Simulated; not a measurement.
Q: Charge is removed step by step from the 2p down level of Al, starting from [He] 2s2 2p(up 3, down 3) 3s2 3p1. Level of theory: non-relativistic Kohn-Sham, r2SCAN, spin-polarised, spherical densities, point nucleus; open shells are filled with parallel spins first; meta-GGA in the generalised Kohn-Sham scheme (a radial shooting solver on a logarithmic mesh with Libxc functionals). At the starting occupation the eigenvalue is -71.397 eV. Estimate the energy to remove one whole electron from this level, the eigenvalue at the end, and how far E(n) bends from a straight line.

A: Delta-SCF 83.451 eV; final eigenvalue -96.086 eV; the deviation from the straight line is -3.091 eV at 0.5 electron removed, the largest on the grid computed. Slater's transition state (half an electron removed) gives 83.307 eV. Integrating minus the eigenvalue over the occupation (Janak's theorem) gives 83.451 eV. The mean slope of the eigenvalue, de/dn, is 24.7 eV per electron.

Run times: 5 timed runs behind this took 0.13 to 0.16 s of wall time each (median 0.14 s), on one thread (processor not recorded).
